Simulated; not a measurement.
Ir2+, configuration [Xe] 4f14 5d7.

All-electron calculation, Dirac Kohn-Sham, BLYP, spin-unpolarised, spherical densities, finite nucleus; open shells fill j = l - 1/2 first; Fermi nuclear charge, rms radius 5.4032 fm. Program: a radial shooting solver on a logarithmic mesh with Libxc functionals.

Energy parts (hartree):
part                       energy
total                 -17854.5989
kinetic                20335.6016
electron-nucleus      -44752.2575
Hartree                 6911.4653
exchange-correlation    -349.4083

Orbitals (lengths in bohr, moments of r in powers of bohr; <r^-3> diverges for s and p1/2):
1s1/2: occ. 2; eigenvalue (hartree) -2793.238; <r^4> 4.814e-07
2s1/2: occ. 2; eigenvalue (hartree) -488.8232; <r^4> 0.00007086
2p1/2: occ. 2; eigenvalue (hartree) -468.4367; <r^4> 0.00004231
2p3/2: occ. 4; eigenvalue (hartree) -408.6098; <r^4> 0.00006391; <r^-3> 18750
3s1/2: occ. 2; eigenvalue (hartree) -114.8014; <r^4> 0.002593
3p1/2: occ. 2; eigenvalue (hartree) -105.6340; <r^4> 0.002270
3p3/2: occ. 4; eigenvalue (hartree) -92.53551; <r^4> 0.003079; <r^-3> 4313
3d3/2: occ. 4; eigenvalue (hartree) -77.17035; <r^4> 0.002061; <r^-3> 750.4
3d5/2: occ. 6; eigenvalue (hartree) -74.33933; <r^4> 0.002260; <r^-3> 628.8
4s1/2: occ. 2; eigenvalue (hartree) -24.97831; <r^4> 0.05939
4p1/2: occ. 2; eigenvalue (hartree) -21.10502; <r^4> 0.06397
4p3/2: occ. 4; eigenvalue (hartree) -18.00547; <r^4> 0.08640; <r^-3> 1022
4d3/2: occ. 4; eigenvalue (hartree) -11.64311; <r^4> 0.1064; <r^-3> 158.0
4d5/2: occ. 6; eigenvalue (hartree) -11.06779; <r^4> 0.1167; <r^-3> 129.5
5s1/2: occ. 2; eigenvalue (hartree) -4.22804; <r^4> 1.692
5p1/2: occ. 2; eigenvalue (hartree) -3.01104; <r^4> 2.491
4f5/2: occ. 6; eigenvalue (hartree) -2.97605; <r^4> 0.2576; <r^-3> 25.73
4f7/2: occ. 8; eigenvalue (hartree) -2.86140; <r^4> 0.2743; <r^-3> 24.48
5p3/2: occ. 4; eigenvalue (hartree) -2.51116; <r^4> 3.587; <r^-3> 161.7
5d3/2: occ. 4; eigenvalue (hartree) -0.91673; <r^4> 16.22; <r^-3> 13.62
5d5/2: occ. 3; eigenvalue (hartree) -0.86877; <r^4> 18.73; <r^-3> 10.79

The highest occupied level is 5d5/2 at -23.640 eV. The electron density at the nucleus is 1.821e+06 e/bohr^3. The density falls to 0.001 e/bohr^3 at r = 3.63 bohr.

Run on one thread of a shared host, so times are rough (Arm Neoverse V2): 0.16 s of CPU time, 0.16 s wall, 16 iterations on 2254 mesh points.
